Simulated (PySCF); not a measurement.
# Group charges in In(H2S)Et3

In(H2S)Et3, C6H17InS.
Cartesian coordinates in Å at the PBE0-D3(BJ)/def2-SVP level; atoms count from 1:
```
atom  x, y, z in Å
In1   -0.0597   -0.1101   -0.2769
S2     0.2462   -0.2270    2.6179
H3     0.8356   -1.4421    2.5952
H4     1.4323    0.4195    2.6337
C5     2.1006    0.0757   -0.6517
C6     2.4816   -0.0354   -2.1248
H7     2.6125   -0.7099   -0.0688
H8     2.4441    1.0406   -0.2403
H9     3.5700    0.0580   -2.2903
H10    2.1780   -1.0037   -2.5566
H11    2.0032    0.7482   -2.7358
C12   -1.2882    1.7059   -0.2154
C13   -0.7270    2.8053    0.6784
H14   -2.3073    1.4276    0.1004
H15   -1.3824    2.0716   -1.2527
H16   -1.3430    3.7225    0.6632
H17   -0.6702    2.4896    1.7348
H18    0.2920    3.1024    0.3782
C19   -1.0036   -2.0913   -0.3488
C20   -2.2505   -2.2122    0.5187
H21   -0.2480   -2.8425   -0.0613
H22   -1.2485   -2.3082   -1.4030
H23   -2.7147   -3.2135    0.4644
H24   -2.0373   -2.0227    1.5853
H25   -3.0258   -1.4846    0.2267
```

Atomic charges (e) from the PBE0/pcSseg-1 (def2-TZVP on In) density (PySCF):

| atom | Mulliken | ESP-fitted |
| --- | --- | --- |
| In1 | +0.5385 | +0.3571 |
| S2 | -0.2200 | -0.3571 |
| H3 | +0.1810 | +0.2216 |
| H4 | +0.1823 | +0.2063 |
| C5 | -0.5456 | -0.1589 |
| C6 | -0.2946 | -0.1487 |
| H7 | +0.1247 | -0.0106 |
| H8 | +0.1329 | +0.0192 |
| H9 | +0.1135 | +0.0376 |
| H10 | +0.1232 | +0.0316 |
| H11 | +0.1237 | +0.0409 |
| C12 | -0.5596 | -0.0050 |
| C13 | -0.2968 | -0.2353 |
| H14 | +0.1380 | -0.0228 |
| H15 | +0.1407 | -0.0141 |
| H16 | +0.1146 | +0.0344 |
| H17 | +0.1074 | +0.1003 |
| H18 | +0.1225 | +0.0401 |
| C19 | -0.5666 | -0.0976 |
| C20 | -0.2849 | -0.2263 |
| H21 | +0.1367 | -0.0064 |
| H22 | +0.1433 | +0.0147 |
| H23 | +0.1129 | +0.0417 |
| H24 | +0.1066 | +0.0979 |
| H25 | +0.1255 | +0.0396 |

**Question.** Cut each of the bonds S2–In1, C5–In1 and C6–C5 in turn and sum the charges on the side of the atom named first.

**Answer.** In e; the other side holds the opposite charge:

```json
{"bond cut": "S2–In1", "piece": "SH2", "atoms": "3", "Mulliken": "+0.143", "ESP-fitted": "+0.071"}
{"bond cut": "C5–In1", "piece": "C2H5", "atoms": "7", "Mulliken": "-0.222", "ESP-fitted": "-0.189"}
{"bond cut": "C6–C5", "piece": "CH3", "atoms": "4", "Mulliken": "+0.066", "ESP-fitted": "-0.039"}
```

Extremes among these pieces. Mulliken: lowest C2H5 at C5, highest SH2 at S2; ESP-fitted: lowest C2H5 at C5, highest SH2 at S2.

**Question.** Do the schemes agree better on the pieces than on the single atoms at the cuts?

**Answer.** The spread between schemes averages 0.070 e for the pieces and 0.223 e for the atoms named first; it is smaller for the piece at 3 of the 3 cuts. On average they agree better on the pieces. The sign differs between schemes (beyond ±0.03 e) for CH3 at C6.

Isolated species at its PBE0-D3(BJ)/def2-SVP geometry (one conformer only). Atoms past krypton carry effective core potentials; spin–orbit coupling is left out.

Time and hardware: the PBE0/pcSseg-1 In:def2-TZVP NMR shielding run behind this (25 atoms in its input) took 3.2 min (wall time) on one thread of AMD EPYC, with a peak memory of 1.5 GiB. The host was shared with other jobs, which can slow a run.
